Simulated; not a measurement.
All-electron atom: Bk5+ in [Rn] 5f6. Calculated with a radial shooting solver on a logarithmic mesh with Libxc functionals: Dirac Kohn-Sham, BLYP, spin-unpolarised, spherical densities, point nucleus; open shells fill j = l - 1/2 first.

Normalised radial functions P(r) = r R(r) (large component), r in bohr:

r,5d5/2,6p1/2
0.000596,0.0000,0.0106
0.0009254,0.0000,0.0152
0.001425,0.0001,0.0221
0.002213,0.0002,0.0330
0.003436,0.0007,0.0502
0.005293,0.0022,0.0764
0.008219,0.0072,0.1154
0.01276,0.0226,0.1639
0.01966,0.0641,0.1998
0.03052,0.1641,0.1690
0.04701,0.3422,0.0076
0.073,0.5202,-0.2302
0.1133,0.3739,-0.2039
0.1746,-0.3038,0.2355
0.2711,-0.7371,0.2849
0.4176,0.1545,-0.4234
0.6483,1.2610,-0.2826
1.007,0.9606,0.8009
1.551,0.2567,0.9061
2.408,0.0200,0.2943
3.738,0.0003,0.0252

5d5/2: eigenvalue -179.58 eV, 2 radial nodes at r = 0.148, 0.397 bohr, <r> = 0.795 bohr, 90 % of the charge inside 1.15 bohr. 6p1/2: eigenvalue -89.868 eV, 4 radial nodes at r = 0.0477, 0.142, 0.328, 0.729 bohr, <r> = 1.40 bohr, 90 % of the charge inside 1.99 bohr.

The calculation behind this needed 0.2 s of wall time on one thread (processor not recorded).
